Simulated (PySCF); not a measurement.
BrCs (SMILES [Br][Cs]), singlet, at a GFN2-xTB geometry (such geometries of metal compounds can be far from the true shape) (core potentials on Cs).

The PySCF input:
```python
from pyscf import gto, scf, dft, solvent

mol = gto.M(
    atom='''
Cs   -0.00000000   -0.00000000   -1.19249768
Br    0.00000000    0.00000000    1.87392493
''',
    basis='def2-tzvp',
    ecp={'Cs': 'def2-tzvp'},
    verbose=4,
)

mf = dft.RKS(mol)
mf.xc = 'm062x'
mf = mf.PCM()
mf.with_solvent.method = 'IEF-PCM'
mf.with_solvent.eps = 8.93
mf.with_solvent.lebedev_order = 41
mf.kernel()
```

Question: What does this run give for the Mulliken (on the basis functions themselves) charges in atom order, number of basis functions, nuclear repulsion energy?

Answer: 
- Mulliken (on the basis functions themselves) charges in atom order = Cs1 0.84, Br2 -0.84
- number of basis functions = 77
- nuclear repulsion energy = 54.3600 Eh
